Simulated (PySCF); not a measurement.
Intended: B2O2, triplet, at a GFN2-xTB geometry (a higher spin typed on purpose: for a closed-shell molecule this is an excited state), CAMB3LYP/6-31G* in PySCF.

Here is a job for PySCF.
```python
from pyscf import gto, scf, dft

mol = gto.M(
    atom='''
O    -1.829708   -0.040889   -0.401387
B    -0.812165    0.004215    0.257964
B     0.812165   -0.004215   -0.257964
O     1.829708    0.040889    0.401387
''',
    basis='6-31g*',
    charge=0,
    spin=2,
    verbose=3,
)

mf = dft.UKS(mol)
mf.xc = 'camb3lyp'
mf.omega = 0
mf.kernel()
```

What the program printed (banner, timings and long lists left out):

```
converged SCF energy = -209.148906317711  <S^2> = 2.0849307  2S+1 = 3.056096
```

Task: Diagnose this run.

Result: mf.omega = 0 was set on a range-separated functional. The run ends without an error, but with the wrong result: -209.14891 Eh against -199.94291 Eh for the correct input (-9.21 Eh). Signs: <S^2> 2.08 in place of 2.02. Mend: drop the line.
```diff
 mf.xc = 'camb3lyp'
-mf.omega = 0
 mf.kernel()
```
